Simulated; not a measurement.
```yaml
crystal:
  periodic: [false, false, false]
  atoms:
    - {symbol: Cu, position_ang: [-0.008358, -0.018566, 1.776378]}
    - {symbol: P, position_ang: [-0.016948, -0.058147, 3.961276]}
    - {symbol: H, position_ang: [-0.955561, -0.874477, 4.651338]}
    - {symbol: H, position_ang: [-0.242166, 1.135274, 4.702493]}
    - {symbol: H, position_ang: [1.142851, -0.486993, 4.664335]}
    - {symbol: C, position_ang: [0.000435, 0.006910, -0.119581]}
    - {symbol: C, position_ang: [-1.192422, -0.072732, -0.873752]}
    - {symbol: C, position_ang: [-1.193915, -0.056042, -2.273601]}
    - {symbol: C, position_ang: [0.012110, 0.041990, -2.974519]}
    - {symbol: C, position_ang: [1.212336, 0.122757, -2.261530]}
    - {symbol: C, position_ang: [1.199411, 0.105028, -0.861755]}
    - {symbol: H, position_ang: [-2.159486, -0.150797, -0.361017]}
    - {symbol: H, position_ang: [-2.140667, -0.119863, -2.821467]}
    - {symbol: H, position_ang: [0.016608, 0.055349, -4.069296]}
    - {symbol: H, position_ang: [2.163526, 0.199911, -2.799913]}
    - {symbol: H, position_ang: [2.162245, 0.170378, -0.339386]}
basis:
  gaussian: {orbitals: def2-TZVPD}
total_charge: -1
magnetization: {spin_polarized: true, initial_magnetization: 1}
hamiltonian: {xc: pbe0, dispersion: d4}
scf: {omitted_lower_state_checks: [starts]}
output: {orbitals: {seedname: orbitals}}
```

```sh
$ dft run in.yaml --threads 4 --pin off --events-out ev --progress --plain --max-ram 4787MiB
```

Question: Does this run fit into the memory that it is given?

Answer: No. It has 385 basis functions, and the program plans for 5.06 GiB where 4.67 GiB are given.

The PBE0-D4/def2-TZVPD single point behind this (16 atoms in its input) lasted 4.9 s of wall time on 4 threads of Intel Xeon at 2.8 GHz. The host was shared, and the program was a development build.
